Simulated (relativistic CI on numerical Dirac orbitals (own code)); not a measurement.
## Sensitivity of the levels of Es IV to α and to the nuclear radius

Calculated at this level of theory: Dirac-Coulomb-Breit CI, separate exchange-only KLI orbitals for each configuration, valence Slater integrals scaled by 0.85, P86 correlation energy added to each configuration, derivatives by finite differences, QED left out (own radial code, finite nucleus).

Configuration list (outside the closed core [Xe] 4f14 5d10 6s2): 5f¹⁰6p⁶, 5f⁹6p⁶7s, 5f¹²6p⁴. The list is cut by size and lacks configurations that can hold low levels.

With x = (α/α₀)² − 1 an excitation energy changes as ω = ω₀ + qx; K = 2q/ω₀ is the relative enhancement. Terms are leading LS components, so labels can repeat. The field-shift factor is F = δν/δ⟨r²⟩ for the transition from the lowest level.

Lowest level 5f¹⁰6p⁶ ⁵I8.

```csv
Level,ω₀ (cm⁻¹),q (cm⁻¹),F (GHz/fm²)
5f¹⁰6p⁶ ⁵I7,10606.0,9303,5.11
5f¹⁰6p⁶ ³G5,11524.7,-1738,1.95
5f¹⁰6p⁶ ⁵I6,13632.1,4852,4.45
5f¹⁰6p⁶ ³D2,14010.3,-3022,2.1
5f¹⁰6p⁶ ⁵F4,18425.0,2109,4.64
5f¹⁰6p⁶ ⁵I5,19293.3,10700,7.39
5f¹⁰6p⁶ ⁵F4,19454.0,4661,5.61
5f¹⁰6p⁶ ³K8,19810.8,5938,6.04
5f¹⁰6p⁶ ⁵G6,22100.0,7310,6.81
5f¹⁰6p⁶ ⁵S2,22677.5,6224,6.68
5f¹⁰6p⁶ ³G4,23529.5,2759,5.85
5f¹⁰6p⁶ ⁵F3,23835.3,8100,7.5
5f¹⁰6p⁶ ³D1,24616.0,7316,7.48
```

Correlation outside the listed configurations is missing or only estimated: errors of thousands of cm⁻¹ between configurations and terms are usual at this charge. Rates and lifetimes follow the computed energies and can be off by large factors. The fine structure of a lone outer electron comes out too small, for d and f at times inverted, and misplaced configurations move strength between like terms.

(1) Which transition from the lowest level has the largest |K|?

## Answers

(1) 5f¹⁰6p⁶ ⁵I7 at 10606.0 cm⁻¹, K = 1.75.
